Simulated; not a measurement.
Minus the highest occupied eigenvalue as an estimate of the ionisation energy, Ru40+ to Ru43+. The LB94 potential has the -1/r tail that LDA and GGA lack but no energy functional. All-electron calculation, scalar-relativistic Kohn-Sham, LB94 model potential, spin-polarised, spherical densities, finite nucleus; open shells are filled with parallel spins first (spin-orbit coupling, left out, can overturn this in heavy ions); Fermi nuclear charge, rms radius 4.4809 fm. Program: a radial shooting solver on a logarithmic mesh with Libxc functionals.

species	configuration	HOMO	-e(HOMO) (eV)	<r> (bohr)	IE, NIST (eV)	kind
Ru40+	[He] 2s2	2s	6130.9	0.136	6137	semi-emp.
Ru41+	[He] 2s1	2s up	6310.2	0.136	6311.7	theory
Ru42+	[He]	1s	26183	0.0332	26229.9	theory
Ru43+	1s1	1s up	26953	0.0329	27033.6	theory

Reference values: NIST Atomic Spectra Database (exp. = measured, semi-emp. = semi-empirical, theory = theoretical value adopted there).

Timing: 4 timed runs behind this took 0.02 to 0.06 s of wall time each, on one thread (processor not recorded).
